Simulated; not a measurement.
Problem. Charge is removed step by step from the 5s1/2 level of W2+, starting from [Xe] 4f14 5d4. Calculated with a radial shooting solver on a logarithmic mesh with Libxc functionals: Dirac Kohn-Sham, LDA (Slater exchange, Perdew-Wang correlation), spin-unpolarised, spherical densities, point nucleus; open shells fill j = l - 1/2 first. At the starting occupation the eigenvalue is -94.797 eV. Estimate the energy to remove one whole electron from this level, the eigenvalue at the end, and how far E(n) bends from a straight line.

Solution. Delta-SCF 102.71 eV; final eigenvalue -110.88 eV; the deviation from the straight line is -2.012 eV at 0.5 electron removed, the largest on the grid computed. Slater's transition state (half an electron removed) gives 102.65 eV. Integrating minus the eigenvalue over the occupation (Janak's theorem) gives 102.71 eV. The mean slope of the eigenvalue, de/dn, is 16.1 eV per electron.

Time and hardware: 5 timed runs behind this took 0.15 to 0.16 s of wall time each (median 0.16 s), on one thread (processor not recorded).
